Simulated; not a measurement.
C₂H₆ClIn⁻, that is InMe2Cl with one electron more. Total charge -1; doublet. Geometry PBE0-D4/def2-SVP, that of the neutral singlet; atoms count from 1.

```xyz
10

In    0.137   -0.424   -0.151
C     0.412    1.074   -1.666
H     1.153    1.814   -1.329
H    -0.536    1.595   -1.863
H     0.768    0.596   -2.588
C    -0.594   -0.510    1.867
H    -1.664   -0.253    1.887
H    -0.051    0.206    2.500
H    -0.457   -1.527    2.260
Cl    0.833   -2.573   -0.917
```

In the def2 sets In takes a core potential; there is no spin–orbit coupling. The highest occupied level of the charge -1 doublet lies above zero (up to 1.17 eV). Energy differences put its binding near zero (-0.10 eV; vertical, to the charge 0 singlet, at PBE0-D4/def2-TZVPD), which leaves it undecided.

(1) Estimate the Mulliken populations from the PBE0/def2-TZVPD orbitals of the program.

(2) Where does the spin sit?

(3) And the Mayer bond orders between bonded heavy atoms (over 0.3)?

Results:

(1) 
```
atom  charge (e)  spin (α − β)
 In1       -0.92          1.82
  C2        0.00         -0.82
  H3        0.12          0.09
  H4        0.14          0.09
  H5       -0.01          0.21
  C6        0.00         -0.82
  H7        0.13          0.10
  H8        0.13          0.09
  H9       -0.02          0.21
Cl10       -0.58          0.02
```
Mulliken values and Mayer orders depend strongly on the basis. With diffuse functions, as here, like atoms can get unlike values, and bond orders can come out too low or too high.

(2) Summed by element: In 1.82, C -1.64, H 0.80, Cl 0.02, of 1 unpaired in all. Largest on single atoms: In1 1.82, C6 -0.82, C2 -0.82.

(3) In1–Cl10 0.71 (2.39 Å). Values over 0.3 also appear between atoms too far apart for a bond (C2–C6 1.56 at 4.00 Å); they arise where an orbital or an unpaired electron spreads over both atoms.
